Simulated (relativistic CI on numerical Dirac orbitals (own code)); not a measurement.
# Slater and spin-orbit integrals, Po35+

Calculated at this level of theory: Dirac-Coulomb-Breit CI, separate exchange-only KLI orbitals for each configuration, model QED, unscaled Slater integrals (own radial code, finite nucleus).

Slater integrals F^k, G^k are unscaled and averaged over j, outside the closed core [Ar] 3d10; ζ comes from projecting the Hamiltonian with its Breit term on Σ l·s of the shell.

- 4s2 4p6 4d10 4f3: F^2(4f,4f) = 298150, F^4(4f,4f) = 194890, F^6(4f,4f) = 142700, ζ(4f) = 18838 cm⁻¹; <r>(4f) = 0.354, <r^2>(4f) = 0.143 (bohr units).
- 4s2 4p6 4d9 4f4: ζ(4d) = 100680, F^2(4f,4f) = 297670, F^4(4f,4f) = 194550, F^6(4f,4f) = 142450, F^2(4d,4f) = 268630, F^4(4d,4f) = 174760, G^1(4d,4f) = 279700, G^3(4d,4f) = 191610, G^5(4d,4f) = 140390, ζ(4f) = 18683 cm⁻¹; <r>(4d) = 0.3745, <r^2>(4d) = 0.1606, <r>(4f) = 0.3545, <r^2>(4f) = 0.1434 (bohr units).
- 4s2 4p6 4d10 4f2 5s: F^2(4f,4f) = 300710, F^4(4f,4f) = 196660, F^6(4f,4f) = 144030, ζ(4f) = 19215, G^3(4f,5s) = 39024 cm⁻¹; <r>(4f) = 0.3514, <r^2>(4f) = 0.1409, <r>(5s) = 0.6377, <r^2>(5s) = 0.4537 (bohr units).

Averages of the first 10 configurations, taken without configuration mixing, which lowers the lowest level and can move excited configurations by several eV; other configurations of the list can lie among them:

```json
{"Configuration": "4s2 4p6 4d10 4f3", "Parity": "odd", "States": "364", "Average energy above the lowest level (eV)": "22.1"}
{"Configuration": "4s2 4p6 4d9 4f4", "Parity": "even", "States": "10010", "Average energy above the lowest level (eV)": "302.3"}
{"Configuration": "4s2 4p6 4d10 4f2 5s", "Parity": "even", "States": "182", "Average energy above the lowest level (eV)": "274.5"}
{"Configuration": "4s2 4p5 4d10 4f4", "Parity": "odd", "States": "6006", "Average energy above the lowest level (eV)": "598.4"}
{"Configuration": "4s2 4p6 4d10 4f2 5p", "Parity": "odd", "States": "546", "Average energy above the lowest level (eV)": "372.6"}
{"Configuration": "4s2 4p6 4d10 4f 5s2", "Parity": "odd", "States": "14", "Average energy above the lowest level (eV)": "540.5"}
{"Configuration": "4s2 4p6 4d10 4f 5s 5p", "Parity": "even", "States": "168", "Average energy above the lowest level (eV)": "635.0"}
{"Configuration": "4s2 4p6 4d10 4f2 5d", "Parity": "even", "States": "910", "Average energy above the lowest level (eV)": "492.9"}
{"Configuration": "4s 4p6 4d10 4f4", "Parity": "even", "States": "2002", "Average energy above the lowest level (eV)": "842.0"}
{"Configuration": "4s2 4p6 4d10 4f 5p2", "Parity": "odd", "States": "210", "Average energy above the lowest level (eV)": "736.5"}
```

The calculation behind this took 3.2 s of wall time on one thread (processor not recorded).
